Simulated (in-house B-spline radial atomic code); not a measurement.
Whole-atom quantities along the 40-electron series, configuration 1s2 2s2 2p6 3s2 3p6 3d10 4s2 4p6 4d3/2(4). Breit and QED terms are first order and not part of the total energy; the density at the nucleus is averaged over the nuclear charge. Computed with an all-electron radial atomic-structure program (B-spline basis): Dirac-Hartree-Fock, jj configuration that fills j = l - 1/2 first, finite nuclei.

For ions that NIST doesn't list, the configuration is carried over from the isoelectronic series.

```csv
ion,Z,E/Z² (Eh),Σ<r²> (bohr²),n(0)/Z³ (bohr⁻³),Lamb diamagnetic shielding (ppm),repulsion over attraction,Breit energy (eV),vacuum polarisation (eV)
Np53+,93,-3.0949,1.6615,7.3576,12412.7,0.075065,1007.78,-231.88
Pu54+,94,-3.1091,1.6116,7.6206,12635.8,0.074065,1046.9,-246.63
Am55+,95,-3.1236,1.5637,8.01,12864.5,0.073071,1087.33,-262.68
Cm56+,96,-3.1382,1.5177,8.5143,13098.8,0.072081,1129.1,-280.11
Bk57+,97,-3.153,1.4735,8.9722,13337.3,0.071106,1172.12,-298.44
Cf58+,98,-3.1678,1.431,9.431,13580.7,0.070141,1216.46,-317.9
Es59+,99,-3.1829,1.3902,9.9427,13829.8,0.069185,1262.23,-338.76
Fm60+,100,-3.1981,1.3509,10.455,14084.3,0.068239,1309.4,-360.91
Md61+,101,-3.2136,1.3131,11.036,14345.2,0.067298,1358.11,-384.72
No62+,102,-3.2292,1.2766,11.656,14612.5,0.066366,1408.38,-410.18
Lr63+,103,-3.2451,1.2415,12.257,14885.7,0.065443,1460.19,-437.13
Rf64+,104,-3.2612,1.2076,12.962,15166.8,0.064524,1513.73,-466.26
Db65+,105,-3.2775,1.175,13.717,15455.3,0.063611,1569.02,-497.46
Sg66+,106,?,?,?,?,?,?,?
Bh67+,107,-3.3111,1.113,15.394,16056.8,0.061801,1685.09,-566.76
Hs68+,108,-3.3283,1.0836,16.355,16371.1,0.060902,1746.07,-605.4
Mt69+,109,-3.3458,1.0552,17.241,16692.7,0.060014,1808.94,-646.07
Ds70+,110,-3.3636,1.0278,18.238,17024.8,0.059128,1873.98,-689.97
Rg71+,111,-3.3818,1.0012,19.396,17368.7,0.058241,1941.37,-737.68
Cn72+,112,?,?,?,?,?,?,?
Fl74+,114,?,?,?,?,?,?,?
Mc75+,115,-3.4586,0.90319,24.797,18861.5,0.054727,2235.3,-966.59
Lv76+,116,-3.4789,0.88058,26.386,19268,0.053854,2315.52,-1035.08
Ts77+,117,-3.4997,0.85866,28.156,19690.7,0.052981,2398.82,-1109.4
Og78+,118,-3.5211,0.8374,30.066,20129.8,0.052108,2485.29,-1189.66
```

Problem. Fill in the row of Sg66+.

Solution. E/Z² (Eh): -3.2942; Σ<r²> (bohr²): 1.1434; n(0)/Z³ (bohr⁻³): 14.526; Lamb diamagnetic shielding (ppm): 15751.9; repulsion over attraction: 0.062704; Breit energy (eV): 1626.11; vacuum polarisation (eV): -530.9.

Problem. Fill in the row of Cn72+.

Solution. E/Z² (Eh): -3.4004; Σ<r²> (bohr²): 0.97549; n(0)/Z³ (bohr⁻³): 20.583; Lamb diamagnetic shielding (ppm): 17722.9; repulsion over attraction: 0.05736; Breit energy (eV): 2011.02; vacuum polarisation (eV): -788.62.

Problem. Fill in the row of Fl74+.

Solution. E/Z² (Eh): -3.4387; Σ<r²> (bohr²): 0.92652; n(0)/Z³ (bohr⁻³): 23.249; Lamb diamagnetic shielding (ppm): 18468.1; repulsion over attraction: 0.055604; Breit energy (eV): 2157.82; vacuum polarisation (eV): -902.53.

Problem. With what power of Z does the column «Breit energy (eV)» change over this range?

Solution. A fit of the logarithm of its size against log Z from Z = 93 to 118 has slope 3.78.

Timing: 25 timed runs behind this needed 0.32 to 0.53 s of wall time each (median 0.48 s), on one thread (processor not recorded).
